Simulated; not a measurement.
All-electron atom: a nucleus of charge 102.6 with 101 electrons in [Rn] 5f14 7s1. All-electron calculation, non-relativistic Kohn-Sham, BLYP, spin-polarised, spherical densities, point nucleus; open shells are filled with parallel spins first (spin-orbit coupling, left out, can overturn this in heavy ions); relativity is left out, which matters for an element this heavy. Program: a radial shooting solver on a logarithmic mesh with Libxc functionals.

Unscreened Slater integrals over Kohn-Sham orbitals (eV). They are taken over the spin-up orbitals.

| integral | value |
|---|---|
| F0(7s,7s) | 6.6290 |
| F0(7s,5f) | 8.5262 |
| G3(7s,5f) | 0.31852 |
| F0(7s,6p) | 8.1342 |
| G1(7s,6p) | 0.61201 |
| F0(7s,6s) | 8.2393 |
| G0(7s,6s) | 0.35696 |
| F0(5f,5f) | 26.333 |
| F2(5f,5f) | 13.145 |
| F4(5f,5f) | 8.6301 |
| F6(5f,5f) | 6.3582 |
| F0(5f,6p) | 17.748 |
| F2(5f,6p) | 6.7534 |
| G2(5f,6p) | 3.4064 |
| G4(5f,6p) | 2.6360 |
| F0(5f,6s) | 19.439 |
| G3(5f,6s) | 3.8733 |
| F0(6p,6p) | 14.943 |
| F2(6p,6p) | 8.1708 |
| F0(6p,6s) | 15.783 |
| G1(6p,6s) | 10.866 |
| F0(6s,6s) | 16.820 |

Time and hardware: the run behind this took 0.27 s on one thread (processor not recorded).
